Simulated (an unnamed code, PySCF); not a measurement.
H$_{3}$ISi$_{2}$ (SMILES [SiH3][Si]I), singlet, at a GFN2-xTB geometry (all electrons, no relativity), with bond 5-3 at 1.4 times its length. Base run: CASSCF(4,6)/STO-3G run with PySCF.

Input for PySCF:
```python
from pyscf import gto, scf, mcscf
import numpy

mol = gto.M(
    atom='''
Si    0.169085    0.931745    1.200826
I    -0.074855   -1.149311   -0.225541
Si    0.093341    2.724425   -0.247666
H    -0.982326    3.568337    0.303650
H    -0.161982    2.736959   -2.285160
H     1.364685    3.425389    0.008788
''',
    basis='sto-3g',
    charge=0,
    spin=0,
    verbose=4,
)

mf = scf.RHF(mol)
mf.kernel()
mc = mcscf.CASSCF(mf, 6, 4)
mc.fix_spin_(ss=0.0)
mc.kernel()
occ = numpy.linalg.eigvalsh(mc.fcisolver.make_rdm1(mc.ci, mc.ncas, mc.nelecas))[::-1]
ss = mc.fcisolver.spin_square(mc.ci, mc.ncas, mc.nelecas)[0]
print('natural occupations', occ.round(4), ' <S^2>', round(ss, 4))
```

Programs used: unnamed code, PySCF; a row that names a program was run with it.

Each row names what was changed in the base input (with any setting that the change needs).

| change | ΔE vs base (kcal/mol) | natural occupations | <S^2> of the state |
|---|---|---|---|
| base | 0.000 | 1.97 1.94 0.05 0.03 0.01 0.00 | 0.00 |
| active space = 6 electrons, 5 orbitals | ___ | ___ | 0.00 |
| active space = 2 electrons, 4 orbitals | 8.58 | 1.94 0.05 0.01 0.00 | 0.00 |
| correction = SC-NEVPT2 | ___ | 1.97 1.94 0.05 0.03 0.01 0.00 | 0.00 |
| conv_tol = 1e-5 | 0.000 | 1.97 1.94 0.05 0.03 0.01 0.00 | 0.00 |
| solver = newton | 0.000 | 1.97 1.94 0.05 0.03 0.01 0.00 | 0.00 |
| active space = 8 electrons, 7 orbitals | -26.82 | 1.99 1.98 1.95 1.87 0.13 0.05 0.04 | 0.00 |
| fix_spin_ = off | 0.000 | 1.97 1.94 0.05 0.03 0.01 0.00 | 0.00 |
| orbitals = fixed (CASCI); correction = SC-NEVPT2 | -35.80 | 2.00 1.98 0.01 0.01 0.01 0.00 | 0.00 |
| code = unnamed; correction = SC-NEVPT2, all electrons | ___ | - | - |
| active space = 4 electrons, 3 orbitals | 11.69 | 2.00 1.95 0.05 | 0.00 |

What belongs in the gaps?


- active space = 6 electrons, 5 orbitals, ΔE vs base (kcal/mol): -16.03
- active space = 6 electrons, 5 orbitals, natural occupations: 2.00 1.95 1.87 0.13 0.05
- correction = SC-NEVPT2, ΔE vs base (kcal/mol): -40.29
- code = unnamed; correction = SC-NEVPT2, all electrons, ΔE vs base (kcal/mol): -51.59

Active orbitals are taken around the Fermi level unless the row says otherwise; CASSCF can end in different local minima, and two programs can end on different orbitals. Here the base run is itself a higher local minimum: it lacks the 1.87/0.13 pair expected of the stretched Si–H bond, and the run with 6 electrons in 5 orbitals, which has that pair, lies lower although one of its orbitals stays at 2.00. Every ΔE is measured from this higher solution.
